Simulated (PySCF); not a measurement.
I$_{2}$Sb, charge -1, singlet, geometry from GFN2-xTB of the parent state (a state made from the parent by changing its charge) (all electrons, no relativity) (in this run its highest filled SCF level lies above zero, so its values depend strongly on the basis, on diffuse functions most of all); SVWN5/STO-3G (PySCF).

The PySCF input:
```python
from pyscf import gto, scf, dft

mol = gto.M(
    atom='''
Sb    1.05305002    0.53019418    0.29488379
I    -0.87992306    1.25449383   -1.52311924
I    -0.13338922   -1.76468068    1.23936314
''',
    basis='sto-3g',
    charge=-1,
    verbose=4,
)

mf = dft.RKS(mol)
mf.xc = 'lda,vwn'
mf.kernel()
```

Q: What does PySCF print? Leave out banner, timings and long lists.

A: 
```
PySCF version 2.14.0

[INPUT] verbose = 4
[INPUT] num. atoms = 3
[INPUT] num. electrons = 158
[INPUT] charge = -1
[INPUT] spin (= nelec alpha-beta = 2S) = 0
[INPUT] symmetry False subgroup None
[INPUT] Mole.unit = angstrom
[INPUT] Symbol           X                Y                Z      unit          X                Y                Z       unit  Magmom
[INPUT]  1 Sb     1.053050020000   0.530194180000   0.294883790000 AA    1.989976133268   1.001921793038   0.557249601674 Bohr   0.0
[INPUT]  2 I     -0.879923060000   1.254493830000  -1.523119240000 AA   -1.662813594089   2.370649763657  -2.878278218656 Bohr   0.0
[INPUT]  3 I     -0.133389220000  -1.764680680000   1.239363140000 AA   -0.252069093769  -3.334763182511   2.342056903481 Bohr   0.0

nuclear repulsion = 1397.3545802494
number of shells = 33
number of NR pGTOs = 243
number of NR cGTOs = 81
basis = sto-3g
ecp = {}

******** <class 'pyscf.dft.rks.RKS'> ********
method = RKS
initial guess = minao
damping factor = 0
level_shift factor = 0
DIIS = <class 'pyscf.scf.diis.CDIIS'>
diis_start_cycle = 1
diis_space = 8
diis_damp = 0
SCF conv_tol = 1e-09
SCF conv_tol_grad = None
SCF max_cycles = 50
direct_scf = True
direct_scf_tol = 1e-13
XC library pyscf.dft.libxc version 7.1.2
    S. Lehtola, C. Steigemann, M. J. T. Oliveira, and M. A. L. Marques,  SoftwareX 7, 1–5 (2018)
XC functionals = lda,vwn
    P. A. M. Dirac,  Math. Proc. Cambridge Philos. Soc. 26, 376 (1930)
    F. Bloch,  Z. Phys. 57, 545 (1929)
    S. H. Vosko, L. Wilk, and M. Nusair,  Can. J. Phys. 58, 1200 (1980)
radial grids:
    Treutler-Ahlrichs [JCP 102, 346 (1995); DOI:10.1063/1.469408] (M4) radial grids

becke partition: Becke, JCP 88, 2547 (1988); DOI:10.1063/1.454033
pruning grids: <function nwchem_prune>
grids dens level: 3
symmetrized grids: False
atomic radii adjust function: <function treutler_atomic_radii_adjust>
small_rho_cutoff = 0
Set gradient conv threshold to 3.16228e-05
Initial guess from minao.
tot grids = 65880
init E= -19880.1745793192
  HOMO = -0.739009002761121  LUMO = -0.663295993448183  gap/eV = 2.06026
cycle= 1 E= -19941.0099739142  delta_E= -60.8  |g|= 0.249  |ddm|= 2.91
  HOMO = 0.206784032840299  LUMO = 0.274614570750751  gap/eV = 1.84576
cycle= 2 E= -19941.0296406082  delta_E= -0.0197  |g|= 0.0896  |ddm|= 0.967
  HOMO = 0.165563579697721  LUMO = 0.243391201625668  gap/eV = 2.11780
cycle= 3 E= -19941.0344338865  delta_E= -0.00479  |g|= 0.0515  |ddm|= 0.481
  HOMO = 0.176041638734741  LUMO = 0.251076008174774  gap/eV = 2.04179
cycle= 4 E= -19941.0365448964  delta_E= -0.00211  |g|= 0.00824  |ddm|= 0.221
  HOMO = 0.175902862357937  LUMO = 0.250807903956452  gap/eV = 2.03827
cycle= 5 E= -19941.0366172297  delta_E= -7.23e-05  |g|= 0.000255  |ddm|= 0.0458
  HOMO = 0.17595061422567  LUMO = 0.250843328272834  gap/eV = 2.03793
cycle= 6 E= -19941.03661729  delta_E= -6.04e-08  |g|= 1.01e-05  |ddm|= 0.00107
  HOMO = 0.17595250652986  LUMO = 0.250843673287427  gap/eV = 2.03789
cycle= 7 E= -19941.03661729  delta_E= 5.82e-11  |g|= 5.81e-07  |ddm|= 2.83e-05
  HOMO = 0.175952778434293  LUMO = 0.250843869192927  gap/eV = 2.03789
Extra cycle  E= -19941.0366172901  delta_E= -7.64e-11  |g|= 7.04e-07  |ddm|= 5e-06
converged SCF energy = -19941.0366172901
```
